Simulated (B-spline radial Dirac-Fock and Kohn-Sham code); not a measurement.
**Compton profile of Ra⁶³⁺**

System: Ra⁶³⁺, configuration [Ar] 3d7.

Calculated with a B-spline atomic structure program, using the impulse approximation on Dirac-Fock densities. pz is in atomic units of momentum; subshell profiles are per electron, for a selection of subshells; open shells are spread over both j values by their weights.

```
 pz   J total  J 1s1/2   J 3s1/2   J 3p1/2   J 3d5/2
  0    0.6751  0.00796    0.0590    0.0347    0.0250
0.8    0.6737  0.00795    0.0584    0.0347    0.0250
  1    0.6729  0.00795    0.0580    0.0347    0.0250
1.2    0.6719  0.00795    0.0576    0.0347    0.0250
1.4    0.6707  0.00795    0.0571    0.0347    0.0250
1.6    0.6694  0.00795    0.0565    0.0347    0.0250
1.8    0.6679  0.00795    0.0558    0.0347    0.0250
  2    0.6662  0.00795    0.0551    0.0347    0.0250
2.5    0.6611  0.00794    0.0530    0.0346    0.0250
  3    0.6550  0.00793    0.0506    0.0345    0.0250
  4    0.6394  0.00792    0.0449    0.0342    0.0250
  5    0.6196  0.00789    0.0385    0.0335    0.0250
  7    0.5685  0.00784    0.0259    0.0309    0.0247
 10    0.4734  0.00772    0.0122    0.0241    0.0233
 15    0.3167  0.00743   0.00515    0.0111    0.0177
 20    0.2062  0.00706   0.00488   0.00375    0.0107
 30   0.09549  0.00613   0.00213   0.00140   0.00272
 40   0.04907  0.00511  0.000473   0.00125  0.000628
 60   0.01689  0.00327  0.000160  0.000467  4.39e-05
100  0.003954  0.00120  8.18e-05  5.51e-05    < 1e-6
```

J(0) = 0.6751. The 3p3/2 subshell gives the largest part, 22 %.

Mean momentum ⟨p⟩ by subshell (a.u.): 1s1/2 102, 2s1/2 36.7, 2p1/2 47.7, 2p3/2 39.4, 3s1/2 19.1, 3p1/2 22.6, 3p3/2 20.3, 3d3/2 24.2, 3d5/2 23.4.
